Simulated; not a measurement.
`OC(F)[SiH2]S` from Hartree–Fock to CCSD(T)

Z-matrix (Å, degrees):
```
C
F 1 1.403
Si 1 1.914 2 106.5
O 1 1.371 2 110.3 3 -122.4
H 1 1.094 2 106.2 3 122.0
S 3 2.141 1 105.4 2 -75.6
H 3 1.482 1 111.1 2 46.5
H 3 1.482 1 110.5 2 170.8
H 4 0.969 1 108.5 2 79.1
H 6 1.345 3 93.7 1 66.2
```

Charge 0, multiplicity 1. The geometry is a stationary point of PBE0-D4/def2-TZVP. It is one conformer, not always the lowest. Frozen core, restricted reference. CBS rows extrapolate triple and quadruple zeta; past MP2 they add the triple-zeta difference.

```
     basis     HF (Eh)  MP2 corr.  CCSD corr.       (T)  CCSD(T) total
def2-TZVPP  -901.68043          ?           ?  -0.03818              ?
def2-QZVPP           ?   -1.04041           –         –              –
 CBS(def2)           ?   -1.10027    -1.14356     as TZ              ?
```

(1) Fill in the withheld values. (An estimate is asked.)

Results:

(1) Computed: def2-TZVPP MP2 corr.: -0.95959; def2-TZVPP CCSD corr.: -1.00288; def2-TZVPP CCSD(T) total: -902.72149; def2-QZVPP HF (Eh): -901.71020; CBS(def2) HF (Eh): -901.71430; CBS(def2) CCSD(T) total: -902.89604.

Wall times of runs on this molecule (10 atoms): PBE0-D4/def2-TZVPP single point, 2.5 s; MP2/def2-QZVPP single point, 17 s; PBE0-D4/def2-TZVP relaxation, 30 s; CCSD(T)/def2-TZVPP single point, 2.1 min. They ran on 4 threads of Arm Neoverse V2. The hosts were shared with other jobs. The program was a development build.
